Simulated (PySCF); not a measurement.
C₇H₄F₂O.
SMILES with atom numbers: `[CH:1]#[C:2][C@H:3]([c:4]1[cH:5][c:6]1=[O:7])[CH:8]([F:9])[F:10]` (hydrogens: H11 on C1; H12 on C3; H13 on C5; H14 on C8)

Cartesian coordinates in Å at the GFN2-xTB level; atoms count from 1:
```xyz
14
C7H4F2O angstrom
C     -0.5923    2.4243   -1.1115
C     -0.5079    1.4898   -0.3706
C     -0.4014    0.3197    0.4900
C      0.9239   -0.3196    0.3135
C      1.5609   -1.4653   -0.0165
C      2.3590   -0.3228    0.3001
O      3.4013    0.2303    0.4519
C     -1.5427   -0.6658    0.1811
F     -1.3898   -1.2234   -1.0397
F     -1.5329   -1.6869    1.0710
H     -0.6669    3.2591   -1.7425
H     -0.5050    0.6344    1.5378
H      1.4286   -2.4846   -0.3038
H     -2.5353   -0.1896    0.2170
```

Level of theory: CAM-B3LYP/def2-SVPD in PySCF (dipole) on a GFN2-xTB geometry, gas phase.

Masses are those of the commonest isotopes; rigid-rotor values at the optimised geometry. The values belong to one conformer with, in the numbering `[CH:1]#[C:2][C@H:3]([c:4]1[cH:5][c:6]1=[O:7])[CH:8]([F:9])[F:10]`, C2–C3–C4–C5 -123°, C2–C3–C8–F9 69°.

**Question.** What are A, B and C (GHz)?

**Answer.** Ia = 289.29, Ib = 477.51, Ic = 664.07 u·Å²; 505379 MHz·u·Å²/I gives 1747, 1058 and 761.0 MHz, that is A = 1.7470, B = 1.0584, C = 0.7610 GHz.

**Question.** What kind of rotor is it?

**Answer.** An asymmetric top; Ray's κ = -0.397.

**Question.** Is it planar, by Δ = Ic − Ia − Ib?

**Answer.** Not planar: Δ = Ic − Ia − Ib = -102.73 u·Å². For a rigid frame Δ = −2 Σ m c², so Σ m c² = 51.36 u·Å² lies off the ab plane: 5.04 from hydrogen and 46.32 from heavier atoms. The atom farthest from that plane is 1.76 Å away.

**Question.** List the rotational levels J(Ka,Kc) to J = 5 (MHz).

**Answer.** Above 0(0,0):
J = 1: 1(0,1) 1819, 1(1,1) 2508, 1(1,0) 2805
J = 2: 2(0,2) 5381, 2(1,2) 5849, 2(1,1) 6741, 2(2,1) 8807, 2(2,0) 8885
J = 3: 3(0,3) 10559, 3(1,3) 10818, 3(1,2) 12589, 3(2,2) 14265, 3(2,1) 14623, 3(3,1) 18495, 3(3,0) 18508
J = 4: 4(0,4) 17256, 4(1,4) 17378, 4(1,3) 20263, 4(2,3) 21482, 4(2,2) 22418, 4(3,2) 25896, 4(3,1) 25984, 4(4,1) 31652, 4(4,0) 31653
J = 5: 5(0,5) 25448, 5(1,5) 25498, 5(1,4) 29636, 5(2,4) 30408, 5(2,3) 32235, 5(3,3) 35152, 5(3,2) 35474, 5(4,2) 40920, 5(4,1) 40936, 5(5,1) 48297, 5(5,0) 48298
Those of J = 1 are B + C, A + C and A + B.

**Question.** Which types of transition are allowed, and where do some lines up to J = 5 fall?

**Answer.** The dipole components are |μa| = 3.98 D, |μb| = 0.74 D, |μc| = 0.44 D. The squared components, which scale the intensities, stand as 1.00 : 0.03 : 0.01 (a : b : c). Some lines, for components of 0.1 D or more:

```csv
type,branch,"J(Ka,Kc)",MHz,lower level (cm⁻¹)
a,Q,"5(3,2) ← 5(3,3)",323,1.173
a,Q,"4(2,2) ← 4(2,3)",936,0.717
b,Q,"2(1,1) ← 2(0,2)",1361,0.179
a,Q,"5(2,3) ← 5(2,4)",1827,1.014
b,R,"2(0,2) ← 1(1,1)",2873,0.084
a,R,"2(0,2) ← 1(0,1)",3561,0.061
b,Q,"3(3,0) ← 3(2,1)",3885,0.488
b,Q,"5(2,4) ← 5(1,5)",4910,0.851
b,R,"3(1,3) ← 2(0,2)",5437,0.179
b,Q,"4(4,0) ← 4(3,1)",5669,0.867
a,R,"3(1,2) ← 2(1,1)",5848,0.225
b,R,"2(2,1) ← 1(1,0)",6002,0.094
a,R,"4(0,4) ← 3(0,3)",6698,0.352
c,Q,"5(5,1) ← 5(4,1)",7362,1.365
a,R,"5(2,4) ← 4(2,3)",8926,0.717
c,R,"3(3,0) ← 2(2,0)",9624,0.296
c,R,"4(2,2) ← 3(1,2)",9828,0.420
b,R,"4(2,2) ← 3(1,3)",11599,0.361
c,R,"4(4,0) ← 3(3,0)",13145,0.617
b,R,"5(3,2) ← 4(2,3)",13992,0.717
c,R,"5(5,1) ← 4(4,1)",16646,1.056
```

**Question.** Estimate the classical rotational partition function at 50 K, 100 K and 298.15 K.

**Answer.** Point group C1, symmetry number σ = 1; q = (√π/σ)·√((kT/h)³/(ABC)), k/h = 20836.6 MHz/K: 50200 at 50 K, 142000 at 100 K, 732000 at 298.15 K.

No frequency check. No vibrational averaging or centrifugal distortion is included, and the geometry carries the error of its method.

On one thread of an Arm Neoverse N1, no GPU, shared host, this took 1.9 min. This is the CAM-B3LYP/def2-SVPD job that gave the dipole, with the excitations it also computed.
